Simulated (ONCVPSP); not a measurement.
Th (Z = 90), ONCV: configuration errors across variants

ONCVPSP 4.0.1 input, shortened (lines: element, Z, core and valence counts, functional; n l f; lmax; l rc ep ncon nbas qcut; lloc lpopt rc5 dvloc0; l nproj debl; icmod fcfact rcfact), PBEsol, fully relativistic:

```
  Th 90.00   13    3  -116133      upf
    1    0    2.00
    2    0    2.00
    2    1    6.00
    3    0    2.00
    3    1    6.00
    3    2   10.00
    4    0    2.00
    4    1    6.00
    4    2   10.00
    4    3   14.00
    5    0    2.00
    5    1    6.00
    5    2   10.00
    6    0    2.00
    6    1    6.00
    6    2    2.00
    3
    0    2.55    0.00    4    7    5.80
    1    3.20    0.00    4    7    4.00
    2    4.00    0.00    3    7    4.10
    3    4.35    0.26    4    7    2.30
    4    5    2.25   -1.00
    0    3    1.80
    1    3    0.60
    2    2    3.10
    3    1    3.40
    2    0.60    0.75
```

Open shells are filled in proportion to 2j + 1.

In the s channel the program set the typed energies aside and used -2.153, 0.050, 1.850 Ha. In the p channel the program set the typed energies aside and used -1.253, 0.050, 0.650 Ha (j = l + 1/2; the other j can differ). In the f channel the program set the typed energies aside and used -0.596 Ha (j = l + 1/2; the other j can differ).

All-electron excitation energies from the reference (eV): (1) 6s2 6p6 6d2 7s2 -19.131; (2) 6s2 6p6 6d2 7s1 -12.198; (3) 6s2 6p6 6d1 18.767.

4 further variants failed, have other tests or too few solved ones, and are left out.

Errors AE − PS in meV (a dash: test not solved or not reliable):

| change | (1) | (2) | (3) | bound ghosts | GHOST(+) flags above zero |
| --- | --- | --- | --- | --- | --- |
| base | -7.6 | -2.6 | +1.5 | none | s, p3/2, f7/2, f5/2 |
| s: qcut 3.7; p: qcut 2.6; d: qcut 2.6; f: qcut 1.5 | -187 | -69 | +33 | none | s, p3/2, d5/2, f7/2, d3/2, f5/2 |
| s: qcut 4.5; p: qcut 3.1; d: qcut 3.2; f: qcut 1.8 | -52 | -19 | +19 | none | s, d5/2, f7/2, d3/2, f5/2 |
| s: qcut 5.6; p: qcut 3.9; d: qcut 4; f: qcut 2.2 | -10.0 | -3.5 | +2.3 | none | s, p3/2, f7/2, f5/2 |

Give the same row for: s: qcut 5.2; p: qcut 3.6; d: qcut 3.7; f: qcut 2.1.

-17, -6.2, +6.9; bound ghosts: none; GHOST(+) flags above zero: s, f7/2, d3/2, f5/2.

Cost: 5 timed runs behind this needed 8.3 to 9.9 s of wall time each (median 9.3 s), on one thread (processor not recorded).
